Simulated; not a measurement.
Numerical settings for neutral lawrencium, [Rn] 5f14 7s2 7p1. Calculated with a radial shooting solver on a logarithmic mesh with Libxc functionals: scalar-relativistic Kohn-Sham, PBEsol, spin-polarised, spherical densities, finite nucleus; open shells are filled with parallel spins first (spin-orbit coupling, left out, can overturn this in heavy ions); Fermi nuclear charge, rms radius 5.95 fm (estimated from 0.836 A^(1/3) + 0.57 fm). The defaults (mesh step 0.008 in ln r, mesh end at 40 bohr or more with all orbitals vanishing there, Anderson mixing 0.5 over 9 steps, residual threshold near 1e-9 with the energy settled to 1e-9 hartree or 1e-11 of itself, here a cap of 74 iterations) give E = -37483.447 hartree and 7p at -2.125 eV in 15 iterations. Run on one thread of a shared host, so times are rough (Arm Neoverse N1): 0.48 s of CPU time, 0.48 s wall, 15 iterations on 2440 mesh points. One setting is changed at a time: mesh step in ln r 0.005; mesh step in ln r 0.2; mesh step in ln r 0.012; mesh end (bohr) 400; mesh end (bohr) 12; residual threshold 0.01; residual threshold 1e-16; mixing 0.05; linear mixing, mixing 1; linear mixing, mixing 0.2; mixing history 2; iteration cap 5. Which runs fail to converge, and which converge to a wrong energy?

Answer. Not converged within the cap: mesh step in ln r 0.2; residual threshold 1e-16; linear mixing, mixing 1; linear mixing, mixing 0.2; iteration cap 5. Settings that end as converged yet miss the energy by more than 1 mhartree: mesh end (bohr) 12 (+0.00123 hartree).
